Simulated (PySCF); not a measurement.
Geometries of 2 isomers of C4H5F3O2S, from PySCF 2.14.0, PBE0-D3(BJ)/def2-SVP geometry optimisation, gas phase. One conformer each, no zero-point energy, no frequencies.

Question: Which is lower in electronic energy at this level?
A.
```xyz
15
angstrom
C      1.033    1.658   -0.346
C      0.678    0.437    0.042
C      1.602   -0.750   -0.004
F      2.696   -0.473   -0.715
F      1.003   -1.800   -0.586
F      1.988   -1.130    1.204
S     -0.944    0.234    0.796
C     -1.875   -0.739   -0.369
O     -0.760   -0.556    2.005
O     -1.547    1.562    0.838
H      0.319    2.480   -0.248
H      2.030    1.851   -0.751
H     -1.939   -0.196   -1.320
H     -2.869   -0.838    0.089
H     -1.401   -1.720   -0.486
```
B.
```xyz
15
angstrom
C     -2.658   -0.447   -0.012
C     -1.635    0.154   -0.619
C     -0.233   -0.353   -0.552
S      0.648    0.658    0.656
O      0.683    2.032    0.183
O      0.212    0.300    1.994
C      2.394    0.014    0.505
F      2.795    0.080   -0.756
F      2.439   -1.246    0.905
F      3.180    0.750    1.259
H     -2.524   -1.373    0.556
H     -3.666   -0.029   -0.059
H     -1.782    1.094   -1.159
H      0.312   -0.238   -1.501
H     -0.166   -1.388   -0.190
```

Answer: A. That is `C=C(C(F)(F)F)S(C)(=O)=O`, 12.0 kcal/mol below the other.

```tsv
SMILES	atoms numbered as above	E (Eh)	relative (kcal/mol)	relative (kJ/mol)	dipole (D)
C=C(C(F)(F)F)S(C)(=O)=O	[CH2:1]=[C:2]([C:3]([F:4])([F:5])[F:6])[S:7]([CH3:8])(=[O:9])=[O:10]	-1002.18972	0.0	0.0	3.79
C=CCS(=O)(=O)C(F)(F)F	[CH2:1]=[CH:2][CH2:3][S:4](=[O:5])(=[O:6])[C:7]([F:8])([F:9])[F:10]	-1002.17052	12.0	50.4	3.70
```

Time and hardware: of two timed runs behind this (PBE0-D3(BJ)/def2-SVP geometry optimisation; inputs of 15 atoms), the shorter took 2.7 min of wall time and the longer 2.9 min, on one thread of Arm Neoverse V1 (where recorded). Some hosts were shared with other jobs, which can slow a run.
